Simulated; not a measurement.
CH₃BF₂S (`FBSCF`), relaxed with RKS PBE0-D4/def2-TZVP in the Gaussian-basis code of the program from a PBE-D4/def2-SVP geometry. The force threshold is 0.005 eV/Å; the program also tests the step.

Total charge 0; spin multiplicity 1.

Start:

```xyz
8

F     1.203   -1.432    0.277
B     0.476   -1.268   -0.831
S    -0.706    0.083   -0.989
C    -0.460    0.990    0.596
F     0.533    1.927    0.494
H     0.589   -2.051   -1.754
H    -1.427    1.489    0.816
H    -0.207    0.261    1.392
```

```
        step  energy (eV)  largest force (eV/Å)  largest move (Å)
           1  -18025.4457                 0.549             0.000
           2  -18025.4762                 0.324             0.027
3 (rejected)  -18025.4560                 0.671             0.058
           4  -18025.4814                 0.129             0.029
           5  -18025.4827                 0.053             0.016
           6  -18025.4827                 0.029             0.009
           7  -18025.4828                 0.006             0.005
           8  -18025.4828                 0.003             0.002
```

End:

```xyz
8

F     1.200   -1.424    0.270
B     0.473   -1.258   -0.823
S    -0.693    0.093   -0.979
C    -0.467    0.970    0.586
F     0.524    1.910    0.491
H     0.576   -2.030   -1.728
H    -1.407    1.475    0.810
H    -0.206    0.263    1.373
```

Hardware: 2 threads of an Arm Neoverse V1 on a shared host. Wall time 39 s, peak host memory 0.39 GiB.
